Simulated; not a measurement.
Energy difference R1 + R2 → P1, each structure at its B3LYP-D3(BJ)/def2-TZVP stationary point, reached from a drawn start (curvature not checked).
R1, H2O (SMILES O) (charge 0, multiplicity 1):
```xyz
3

O      0.0000     0.0000     0.3896
H      0.0000     0.7650    -0.1949
H      0.0000    -0.7650    -0.1949
```
R2, H4O2 (SMILES O.O) (charge 0, multiplicity 1):
```xyz
6

O     -1.085    -0.213     0.571
H     -1.464     0.639     0.813
H     -1.687    -0.591    -0.079
O      1.444     0.279    -0.753
H      0.638     0.067    -0.254
H      2.155    -0.182    -0.297
```
P1, H6O3 (SMILES O.O.O) (charge 0, multiplicity 1):
```
atom    x (Å)    y (Å)    z (Å)
----  -------  -------  -------
O     -0.9862  -0.2238   1.2496
H     -1.1701  -0.0108   0.3124
H     -1.4750  -1.0286   1.4452
O      1.5859   0.0948   0.2323
H      0.8661  -0.1097   0.8616
H      2.2038  -0.6410   0.2737
O     -0.6119   0.3616  -1.4390
H     -0.7266   1.2417  -1.8105
H      0.3139   0.3160  -1.1255
```

P less R. No zero-point or thermal terms. One arrangement of each flexible species, with no search for the lowest. No counterpoise correction.

Frozen-core correlation throughout.

Codes used: unnamed code (Gaussian orbitals). No computed number here is a measurement.

Total energies in hartree:

```
structure  PBE/def2-TZVPPD  r2SCAN/def2-TZVPPD  CCSD(T)/aug-cc-pVTZ
---------  ---------------  ------------------  -------------------
R1              -76.383563          -76.425530           -76.342293
R2             -152.775202         -152.859300          -152.692888
P1             -229.176270         -229.303433          -229.052685
```

Work out the reaction energy at each level in kJ/mol (1 hartree = 2625.49964 kJ/mol), and say how far PBE/def2-TZVPPD lies from CCSD(T)/aug-cc-pVTZ.


- PBE/def2-TZVPPD: (-229.176270) − (-76.383563) − (-152.775202) = -0.017505 hartree = -46.0 kJ/mol
- r2SCAN/def2-TZVPPD: (-229.303433) − (-76.425530) − (-152.859300) = -0.018603 hartree = -48.8 kJ/mol
- CCSD(T)/aug-cc-pVTZ: (-229.052685) − (-76.342293) − (-152.692888) = -0.017504 hartree = -46.0 kJ/mol
PBE/def2-TZVPPD less CCSD(T)/aug-cc-pVTZ: 0.0 kJ/mol. CCSD(T)/aug-cc-pVTZ is the level counted from, the highest shown, and no exact or measured value.

The program is a first-principles code.
